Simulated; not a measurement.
The numbers below are computed, except where a source is named.
Am25+, 70 electrons, occupied as [Xe] 4f14 5d2. Level of theory: Dirac Kohn-Sham, BLYP, spin-unpolarised, spherical densities, finite nucleus; open shells fill j = l - 1/2 first; Fermi nuclear charge, rms radius 5.9048 fm (a radial shooting solver on a logarithmic mesh with Libxc functionals).

Unscreened Slater integrals over Kohn-Sham orbitals (cm^-1). Large and small components are both included. Empty in this configuration: 5d5/2.

\begin{tabular}{lr}
integral & value \\ \hline
F0(5d3/2,5d3/2) & 278040 \\
F2(5d3/2,5d3/2) & 147630 \\
F0(5d3/2,5p3/2) & 284820 \\
F2(5d3/2,5p3/2) & 151780 \\
G1(5d3/2,5p3/2) & 192600 \\
G3(5d3/2,5p3/2) & 123230 \\
F0(5d3/2,5p1/2) & 296280 \\
G1(5d3/2,5p1/2) & 186140 \\
F0(5d3/2,5s1/2) & 298970 \\
G2(5d3/2,5s1/2) & 142580 \\
F0(5d3/2,5d5/2) & 274820 \\
F2(5d3/2,5d5/2) & 145840 \\
G2(5d3/2,5d5/2) & 145290 \\
G4(5d3/2,5d5/2) & 100620 \\
F0(5p3/2,5p3/2) & 292380 \\
F2(5p3/2,5p3/2) & 157600 \\
F0(5p3/2,5p1/2) & 305100 \\
G2(5p3/2,5p1/2) & 154340 \\
F0(5p3/2,5s1/2) & 308100 \\
G1(5p3/2,5s1/2) & 197520 \\
F0(5p3/2,5d5/2) & 281290 \\
F2(5p3/2,5d5/2) & 149400 \\
G1(5p3/2,5d5/2) & 188950 \\
G3(5p3/2,5d5/2) & 120700 \\
F0(5p1/2,5p1/2) & 320820 \\
F0(5p1/2,5s1/2) & 324480 \\
G1(5p1/2,5s1/2) & 224260 \\
F0(5p1/2,5d5/2) & 292090 \\
G3(5p1/2,5d5/2) & 112800 \\
F0(5s1/2,5s1/2) & 328350 \\
F0(5s1/2,5d5/2) & 294630 \\
G2(5s1/2,5d5/2) & 134760 \\
F0(5d5/2,5d5/2) & 271760 \\
F2(5d5/2,5d5/2) & 144400 \\
F4(5d5/2,5d5/2) & 99983 \\
\end{tabular}

Time and hardware: the run behind this took 0.16 s (wall time) on one thread (processor not recorded).
